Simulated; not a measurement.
**Redistribution: C3H6 + C2H2F3I → C2H3I + C3H5F3**

Species: C3H6 (propene) `C=CC`, singlet; C2H2F3I (1,1,1-trifluoro-2-iodoethane) `FC(F)(F)CI`, singlet; C2H3I (vinyl iodide) `C=CI`, singlet; C3H5F3 (1,1,1-trifluoropropane) `CCC(F)(F)F`, singlet. The partners trade CH3 for I; both sit on C, so the bond types are kept.

Shapes, held fixed at every level: PBE0-D4/def2-TZVP. Programs: an electronic-structure code. The zero-point and thermal change to 298 K, harmonic and unscaled (PBE0-D4/def2-TZVP), is +0.8 kJ/mol.

```tsv
level	kind	ΔH(298 K) (kJ/mol)	less CCSD(T)/def2-TZVPP	core time (sum over the molecules)
HF/def2-SVP	Hartree–Fock	-12.5	-0.7	–
SPW92/def2-TZVPP	LDA	-12.1	-0.3	14 s
PBE-D4/def2-TZVPP	GGA	-10.7	+1.1	23 s
BHLYP-D4/def2-TZVPP	global hybrid	-9.1	+2.7	28 s
PBE0-D4/def2-TZVPP	global hybrid	-10.3	+1.5	26 s
r2SCAN0-D4/def2-TZVPP	global hybrid	-11.4	+0.4	42 s
CCSD/def2-TZVPP	coupled cluster or CI	-11.3	+0.5	–
CCSD(T)/def2-TZVPP	coupled cluster or CI	-11.8	0.0	21 min
```

The highest level, CCSD(T)/def2-TZVPP, gives ΔH(298 K) = -11.8 kJ/mol; the levels span -12.5 to -9.1. The column of differences is taken from that level and isn't an error. No measured value is set beside it here. For atoms past krypton def2 sets carry core potentials with scalar relativity. Correlated rows may include outer-core shells of I, which these sets cover unevenly. Core time is wall time times threads, on shared x86 and Arm servers, and rough.

Time and hardware: 32 timed runs behind this (inputs of 6 to 11 atoms) took 0.6 s to 4.8 min of wall time each (median 2.8 s), on 2 to 4 threads of various AMD EPYC and Arm Neoverse processors (where recorded), plus one NVIDIA H100 GPU for 2 of the runs. Some hosts and some GPUs were shared with other jobs. The program was a development build.
